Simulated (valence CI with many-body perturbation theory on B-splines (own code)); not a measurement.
# E1 transitions of No XCVIII

Method: valence CI with perturbative core correlation (CI+MBPT): three valence electrons over a frozen Dirac-Fock core [He], a basis of 11 s, 11 p, 9 d, 7 f, 5 g, 2 h, 1 i functions for each j, with the one-electron correlation potential Σ1, the two-electron term Σ2, the three-electron term Σ3, Breit, model QED; selected CI, second order for the rest (own B-spline code, finite nucleus).

The last digits are not significant, and no measured levels were compared; by estimate large intervals hold to a few tenths of a per cent, small ones and those within an open d or f shell to about a per cent.

Lines 151 to 197 of 197 in falling wavelength, among levels below 33047 eV, chosen from the strongest by gf and those to the six lowest levels. Wavelengths and rates use the calculated energies. Electric multipoles are in the length gauge, E1 and E2 with the static RPA response of the core. Weak lines are less certain than strong ones. Lines between different terms over intervals too small for the method are left out, as are lines whose strength nearly cancels. The highest levels of a list are the least certain.

Levels are named by their leading jj configuration (3d3/2^4 stands for four electrons in 3d with j = 3/2), which in mixed levels can hold well under half, so a name can repeat and another be missing. Letters in brackets count levels of one name in rising energy.

```
λ vac (nm)                          Upper                       Lower   A (s⁻¹)  log gf  Branch %
   0.05122     (2s 2p3/2 3p1/2) J=3/2 [a]          (2s^2 2p3/2) J=3/2  8.78e+14   -0.86      97.7
   0.05116  (2p1/2 2p3/2 3p1/2) J=3/2 [b]  (2s 2p1/2 2p3/2) J=3/2 [b]  8.38e+14   -0.88      22.2
   0.05111  (2p1/2 2p3/2 3p1/2) J=3/2 [a]      (2s 2p1/2 2p3/2) J=5/2  8.74e+14   -0.86      22.8
   0.05111     (2s 2p1/2 3p1/2) J=1/2 [b]          (2s^2 2p1/2) J=1/2  1.38e+15   -0.96      97.7
   0.05110      (2p1/2 2p3/2 3p1/2) J=5/2      (2s 2p1/2 2p3/2) J=5/2  1.62e+15   -0.42      42.4
   0.05103      (2p1/2 2p3/2 3p1/2) J=1/2  (2s 2p1/2 2p3/2) J=3/2 [a]  2.81e+15   -0.66      72.8
   0.05103  (2p1/2 2p3/2 3p1/2) J=3/2 [a]  (2s 2p1/2 2p3/2) J=3/2 [a]  1.60e+15   -0.60      41.6
   0.05101      (2p1/2 2p3/2 3p1/2) J=5/2  (2s 2p1/2 2p3/2) J=3/2 [a]  2.41e+14   -1.25       6.3
   0.05093         (2s 2p3/2 3p1/2) J=1/2          (2s^2 2p3/2) J=3/2  2.26e+15   -0.75      83.6
   0.05093     (2s 2p3/2 3p1/2) J=3/2 [b]          (2s^2 2p3/2) J=3/2  1.37e+15   -0.67      76.1
   0.05089  (2p1/2 2p3/2 3p1/2) J=3/2 [b]      (2s 2p1/2 2p3/2) J=5/2  1.91e+15   -0.53      50.6
   0.05080  (2p1/2 2p3/2 3p1/2) J=3/2 [b]  (2s 2p1/2 2p3/2) J=3/2 [a]  2.33e+14   -1.44       6.2
   0.05024            (2s 2p1/2 4s) J=3/2  (2s 2p1/2 2p3/2) J=3/2 [b]  8.63e+13   -1.88       8.8
   0.05021        (2s 2p1/2 4s) J=1/2 [b]  (2s 2p1/2 2p3/2) J=3/2 [b]  2.28e+14   -1.76      24.8
   0.04999            (2s 2p1/2 4s) J=3/2      (2s 2p1/2 2p3/2) J=5/2  3.26e+14   -1.31      33.2
   0.04998        (2s 2p1/2 4s) J=1/2 [a]  (2s 2p1/2 2p3/2) J=3/2 [a]  3.61e+14   -1.57      38.1
   0.04993                (2s^2 4s) J=1/2          (2s^2 2p3/2) J=3/2  4.18e+14   -1.51      42.8
   0.04850     (2s 2p1/2 4d3/2) J=3/2 [a]  (2s 2p1/2 2p3/2) J=3/2 [b]  9.99e+13   -1.85       6.0
   0.04841     (2s 2p1/2 4d3/2) J=3/2 [b]  (2s 2p1/2 2p3/2) J=3/2 [b]  9.09e+13   -1.89       2.8
   0.04819         (2s 2p1/2 4d3/2) J=5/2      (2s 2p1/2 2p3/2) J=5/2  2.59e+14   -1.27      29.4
   0.04818     (2s 2p1/2 4d3/2) J=3/2 [a]  (2s 2p1/2 2p3/2) J=3/2 [a]  2.00e+14   -1.56      12.1
   0.04817     (2s 2p1/2 4d3/2) J=3/2 [b]      (2s 2p1/2 2p3/2) J=5/2  6.16e+13   -2.07       1.9
   0.04812             (2s^2 4d3/2) J=3/2          (2s^2 2p3/2) J=3/2  3.05e+14   -1.37       9.5
   0.04810     (2s 2p1/2 3d3/2) J=3/2 [a]          (2s 2p1/2^2) J=1/2  1.06e+15   -0.83      50.4
   0.04810     (2s 2p1/2 4d3/2) J=3/2 [b]  (2s 2p1/2 2p3/2) J=3/2 [a]  9.95e+13   -1.86       3.0
   0.04799     (2s 2p1/2 3d3/2) J=3/2 [b]          (2s 2p1/2^2) J=1/2  7.46e+15    0.01      87.3
   0.04798         (2s 2p1/2 3d3/2) J=1/2          (2s 2p1/2^2) J=1/2  8.22e+15   -0.25      89.2
   0.04776             (2s^2 3d3/2) J=3/2          (2s^2 2p1/2) J=1/2  6.48e+15   -0.05      86.1
   0.04775             (2s^2 4d5/2) J=5/2          (2s^2 2p3/2) J=3/2  2.01e+15   -0.39      75.8
   0.04733     (2s 2p1/2 3p3/2) J=3/2 [a]          (2s^2 2p1/2) J=1/2  4.20e+14   -1.25      86.4
   0.04725     (2s 2p1/2 3p3/2) J=3/2 [b]          (2s^2 2p1/2) J=1/2  9.91e+14   -0.88      93.8
   0.04724         (2s 2p1/2 3p3/2) J=1/2          (2s^2 2p1/2) J=1/2  1.70e+15   -0.94      96.5
   0.04724          (2p1/2^2 3p3/2) J=3/2          (2s 2p1/2^2) J=1/2  8.97e+14   -0.92      54.8
   0.04712         (2s 2p1/2 3d5/2) J=3/2          (2s 2p1/2^2) J=1/2  1.47e+14   -1.71       2.6
   0.04626          (2p1/2^2 3d3/2) J=3/2          (2s^2 2p1/2) J=1/2  7.78e+13   -2.00       6.5
   0.03926            (2s 2p1/2 4s) J=3/2          (2s 2p1/2^2) J=1/2  9.32e+13   -2.06       9.5
   0.03865     (2s 2p1/2 4p1/2) J=1/2 [a]          (2s^2 2p1/2) J=1/2  4.77e+14   -1.67      46.3
   0.03860         (2s 2p1/2 4p1/2) J=3/2          (2s^2 2p1/2) J=1/2  9.17e+14   -1.09      62.5
   0.03859          (2p1/2^2 4p1/2) J=1/2          (2s 2p1/2^2) J=1/2  1.45e+15   -1.19      72.3
   0.03858     (2s 2p1/2 4p1/2) J=1/2 [b]          (2s^2 2p1/2) J=1/2  4.20e+14   -1.73      43.5
   0.03818     (2s 2p1/2 4d3/2) J=3/2 [a]          (2s 2p1/2^2) J=1/2  7.82e+14   -1.17      47.3
   0.03813     (2s 2p1/2 4d3/2) J=3/2 [b]          (2s 2p1/2^2) J=1/2  2.38e+15   -0.68      73.0
   0.03813         (2s 2p1/2 4d3/2) J=1/2          (2s 2p1/2^2) J=1/2  3.05e+15   -0.88      77.8
   0.03797             (2s^2 4d3/2) J=3/2          (2s^2 2p1/2) J=1/2  2.35e+15   -0.69      73.2
   0.03765     (2s 2p1/2 4p3/2) J=3/2 [a]          (2s^2 2p1/2) J=1/2  2.82e+14   -1.62      59.0
   0.03760     (2s 2p1/2 4p3/2) J=3/2 [b]          (2s^2 2p1/2) J=1/2  5.96e+14   -1.30      75.4
   0.03760         (2s 2p1/2 4p3/2) J=1/2          (2s^2 2p1/2) J=1/2  8.96e+14   -1.42      82.0
```

The calculation behind this took 99 s of wall time on one thread of Arm Neoverse V2. The host was shared with other jobs, which can slow a run.
